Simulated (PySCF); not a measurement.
Cartesian coordinates in Å; atom numbers follow the order of the lines, from 1:
```xyz
23

Ti   -0.0036    0.0008   -0.0020
S    -0.1387   -0.0275    2.5692
C    -1.3218   -1.3813    2.7291
C    -1.2153    1.4065    2.7702
H    -2.1363   -1.2280    2.0083
H    -1.6900   -1.4338    3.7626
H    -0.7783   -2.2978    2.4675
H    -2.0407    1.3366    2.0487
H    -1.5793    1.4589    3.8056
H    -0.6054    2.2872    2.5319
S     0.1229   -0.0007   -2.5781
C     1.2356   -1.4116   -2.7523
C     1.2728    1.3799   -2.7536
H     2.0558   -1.3082   -2.0289
H     1.6031   -1.4710   -3.7857
H     0.6462   -2.3028   -2.5027
H     2.0904    1.2551   -2.0308
H     1.6411    1.4303   -3.7872
H     0.7074    2.2868   -2.5032
F     1.7985   -0.0090   -0.0586
F    -1.8047    0.0181    0.0175
F     0.0117    1.7972    0.0360
F    -0.0142   -1.7961    0.0147
```

Geometry: PBE0-D3(BJ)/def2-SVP; GIAO shifts from PySCF, gas phase, non-relativistic, averaged over equivalent atoms.

At PBE/pcSseg-1 (pcSseg-2 on Ti) (317 basis functions, 3 min wall time (6.3 min CPU) on 2 threads of an Intel Xeon Platinum 8259CL, shared host):
| atoms | δ (ppm) |
| --- | --- |
| Ti1 | -768.0 |
| S2/S11 | -8.7 |
| C3/C4/C12/C13 | 27.9 |
| H5/H6/H7/H8/H9/H10/H14/H15/H16/H17/H18/H19 | 2.41 |
| F20/F21/F22/F23 | 244.5 |

Referencing at the same level of theory: TiCl4 for ⁴⁹Ti (σ = -987.14 ppm); CS2 for ³³S (σ = 490.84 ppm); ¹³C (σ = 180.03 ppm) and ¹H (σ = 31.20 ppm) vs TMS; ¹⁹F (σ = 144.73 ppm) vs CFCl3.

Estimate the result of repeating the calculation with PBE0/pcSseg-1 (pcSseg-2 on Ti).

## Answers


| atoms | δ at PBE0/pcSseg-1 (pcSseg-2 on Ti) | change |
| --- | --- | --- |
| Ti1 | -909.7 | -141.7 |
| S2/S11 | -37.6 | -28.9 |
| C3/C4/C12/C13 | 26.2 | -1.7 |
| H5/H6/H7/H8/H9/H10/H14/H15/H16/H17/H18/H19 | 2.41 | +0.00 |
| F20/F21/F22/F23 | 237.5 | -7.0 |

δ = σ(ref) − σ, references computed at the same level: TiCl4 for ⁴⁹Ti (σref -940.31); ³³S (σref 495.66) against CS2; TMS for ¹³C (σref 184.41) and ¹H (σref 31.27); ¹⁹F (σref 177.25) vs CFCl3.

The largest change is at Ti1 (Ti bonded to 4 F, 2 S). Cost: 317 basis functions.

Unscaled 19F shifts against computed CFCl3 carry errors that often reach 10 to 50 ppm.
